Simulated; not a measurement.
The numbers below are computed, except where a source is named.
Task: The table gives one normalised radial function P(r) = r R(r) (large component) of Am+ in [Rn] 5f7 7s1 (r in bohr). Code: a radial shooting solver on a logarithmic mesh with Libxc functionals. Model: Dirac Kohn-Sham, XLYP, spin-unpolarised, spherical densities, point nucleus; open shells fill j = l - 1/2 first.

r	P
0.002216	0.0002
0.003051	0.0004
0.004202	0.0010
0.00574	0.0024
0.007905	0.0058
0.01089	0.0135
0.01499	0.0302
0.02048	0.0634
0.0282	0.1272
0.03884	0.2330
0.05349	0.3745
0.07366	0.4939
0.1006	0.4631
0.1386	0.1448
0.1908	-0.3953
0.2628	-0.7189
0.3591	-0.3592
0.4945	0.5608
0.6809	1.2312
0.9377	1.1199
1.291	0.5832
1.764	0.1851
2.43	0.0315
3.346	0.0025
4.608	0.0001
6.295	0.0000
8.669	0.0000
11.94	0.0000

Which n and l does it have? It may be an empty orbital.

Result: n = 5, l = 2: the number of nodes gives n - l - 1 = 2, the rise at small r points to l (this Dirac orbital starts as r^gamma with gamma = sqrt((l + 1)^2 - (Z/c)^2) = 2.92; the j = 5/2 orbital of l + 1 starts with the same power, but with a smaller coefficient, and then steepens), and the extent must fit the shell. The curve is that of 5d5/2; the two j differ most near the nucleus, where j = l - 1/2 has the larger amplitude, and in heavy atoms j = l - 1/2 is also the more compact. 5d5/2: eigenvalue -112.07 eV, 2 radial nodes at r = 0.152, 0.411 bohr, <r> = 0.838 bohr, 90 % of the charge inside 1.22 bohr.

The run behind this took 0.27 s (wall time) on one thread (processor not recorded).
